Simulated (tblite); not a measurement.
Compound: C3H9NO4Si.
Atom-mapped SMILES: `[CH3:1][O:2][Si@:3]([NH2:4])([OH:5])[O:6][C:7]([CH3:8])=[O:9]` (hydrogens: H10, H11, H12 on C1; H13, H14 on N4; H15 on O5; H16, H17, H18 on C8)

Structure used (GFN2-xTB), in Å, numbered top down from 1:
```xyz
18
C3H9NO4Si angstrom
C     -2.8906   -0.3476    0.8918
O     -1.5053   -0.1598    0.8187
Si    -0.6498   -0.0819   -0.5386
N     -1.1128    1.2664   -1.5093
O     -0.7464   -1.4420   -1.4110
O      0.8762    0.0901    0.1437
C      1.9624   -0.1266   -0.5652
C      3.2325    0.0762    0.2160
O      1.9319   -0.4414   -1.7318
H     -3.1547   -1.3492    0.5505
H     -3.1865   -0.2227    1.9334
H     -3.4117    0.3810    0.2692
H     -0.6929    1.3843   -2.4170
H     -1.2374    2.1629   -1.0682
H     -0.0465   -1.6042   -2.0448
H      3.9957   -0.6123   -0.1356
H      3.5824    1.0929    0.0455
H      3.0447   -0.0596    1.2762
```

Computed with GFN2-xTB (tblite): harmonic, unscaled wavenumbers at the GFN2-xTB geometry, gas phase. Against measured fundamentals such values can be off by several per cent, at times by over 20. One conformer, not necessarily the lowest. The optimisation stopped once no atom felt more than 0.01 eV/Å.

Lowest wavenumbers of the output (negative numbers stand for imaginary wavenumbers):
```
mode    cm-1
  1     -30.3
  2      27.2
  3      69.4
  4      76.9
  5      95.7
  6     104.1
  7     158.6
  8     179.8
  9     219.6
 10     230.3
```

Task: Is this structure a minimum?

Result: Not by this Hessian. 1 mode is imaginary beyond 20i (30i cm⁻¹), so at this level the point lies at or near a first-order saddle. The curvature is small, so loose convergence or finite differences may be the whole cause.

Task: Which atoms move in the imaginary mode?

Result: 30i: H17 (methyl hydrogen) 37 %, H16 (methyl hydrogen) 32 %, H18 (methyl hydrogen) 29 %. These are shares of the mass-weighted motion.

Task: What is the remedy?

Result: Step along that mode in both directions, optimise again with tighter thresholds and repeat the frequencies. The zero-point energy of this point (82.7 kcal/mol) counts the 47 real modes alone, and thermal corrections from it aren't those of a minimum.

Timing: the GFN2-xTB harmonic vibrations run behind this (18 atoms in its input) took 1.2 s on one thread of Arm Neoverse N1, with a peak memory of 0.18 GiB. The host was shared, so the time is rough.
